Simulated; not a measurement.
Relaxations of different proposals for one formula. C3H10Ga2, drawn as CC[CH]([GaH2])[GaH2]. Multiplicity 1 throughout.

Start A:

```xyz
15

C     -0.7418     1.7649     0.0262
C      0.2329     0.7271     0.4606
C      0.3642    -0.4233    -0.5058
Ga    -1.4459    -1.2958    -0.6836
Ga     1.6906    -1.7181     0.1827
H     -1.0225     2.3662     0.9325
H     -1.7030     1.3535    -0.3617
H     -0.2593     2.4732    -0.7025
H      1.2257     1.2085     0.5521
H     -0.0495     0.2796     1.4325
H      0.6438    -0.0529    -1.5252
H     -2.7237    -0.4480    -0.2267
H     -1.5793    -2.8085    -0.4305
H      2.3440    -1.4392     1.6536
H      3.0238    -1.9873    -0.8042
```
Charge 0, spin multiplicity 1.

The numbers are results of B3LYP (VWN5)/def2-TZVP, restricted, not measurements.

|  | start | first stationary point | final structure | point group; torsions C1-C2-C3-Ga4, H6-C1-C2-C3, Ga5-C3-Ga4-H12 (°) | ΔE (kcal/mol) |
|---|---|---|---|---|---|
| A | force-field geometry of the drawing | minimum | same bonds | C1; -64, -178, 104 | 0.0 |
| B | torsions set: C1-C2-C3-Ga4 = -60 deg, H6-C1-C2-C3 = 0 deg, Ga5-C3-Ga4-H12 = -120 deg | minimum | same bonds | C1; -64, -58, -74 | 0.0 |
| C | torsions set: C1-C2-C3-Ga4 = -120 deg, H6-C1-C2-C3 = 120 deg, Ga5-C3-Ga4-H12 = 0 deg | minimum | same bonds | C1; -168, 178, -64 | 0.0 |
| D | torsions set: C1-C2-C3-Ga4 = 60 deg, H6-C1-C2-C3 = 180 deg, Ga5-C3-Ga4-H12 = -60 deg | minimum | same bonds | Cs; 67, 180, -55 | 1.1 |
| E | torsions set: C1-C2-C3-Ga4 = 120 deg, H6-C1-C2-C3 = 180 deg, Ga5-C3-Ga4-H12 = -120 deg | minimum | same bonds | C1; -168, 178, -64 | 0.0 |

ΔE is the electronic energy of the final structure above the lowest one found. Bonds are judged by distance (1.2 times the sum of covalent radii, 1.32 for bridging hydrogen, 1.5 where pieces are held stiffly; atoms across a flat four-ring of two O, N, S or halogen bridges, and doubly bridged s-block atoms, are not joined). An optimiser finds the nearest stationary point, so a lower structure may exist.
The multiplicity was held at 1; other spin states were not compared, and one may lie lower.
